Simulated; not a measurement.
Effect of the nuclear size on neutral flerovium, [Rn] 5f14 6d10 7s2 7p2. Calculated with a radial shooting solver on a logarithmic mesh with Libxc functionals: Dirac Kohn-Sham, exchange-only LDA, spin-unpolarised, spherical densities, finite nucleus; open shells are shared between the two j in proportion to 2j + 1; Fermi nuclear charge, rms radius 6.1 fm. The rms radius is varied about that value; shifts are against it.

rms radius (fm)  total energy shift (eV)  density at nucleus (e/bohr^3)  1s1/2 shift (meV)  2s1/2 shift (meV)  6s1/2 shift (meV)  6p1/2 shift (meV)  7s1/2 shift (meV)  7p1/2 shift (meV)  7p3/2 shift (meV)
4.9622                             -1170                      5.107e+07            -410000             -89800               -474              -71.4              -61.0              -3.24               2.65
5.6214                              -494                      4.524e+07            -174000             -38000               -200              -30.3              -25.8              -1.38               1.12
6.1036                                 0                      4.175e+07              0.000              0.000              0.000              0.000              0.000              0.000              0.000
6.7018                               614                      3.812e+07             216000              47200                249               38.0               32.0               1.73              -1.40
7.4403                              1370                      3.442e+07             484000             105000                556               85.3               71.4               3.90              -3.15

Slopes of the eigenvalues against <r^2> in GHz/fm^2, as finite differences over the two radii next to the reference (eigenvalue slopes, not the field-shift constants of lines): 1s1/2 7080000, 2s1/2 1550000, 6s1/2 8150, 6p1/2 1240, 7s1/2 1050, 7p1/2 56.6, 7p3/2 -45.9.

Cost: 5 timed runs behind this took 0.19 to 0.21 s of wall time each (median 0.19 s), on one thread (processor not recorded).
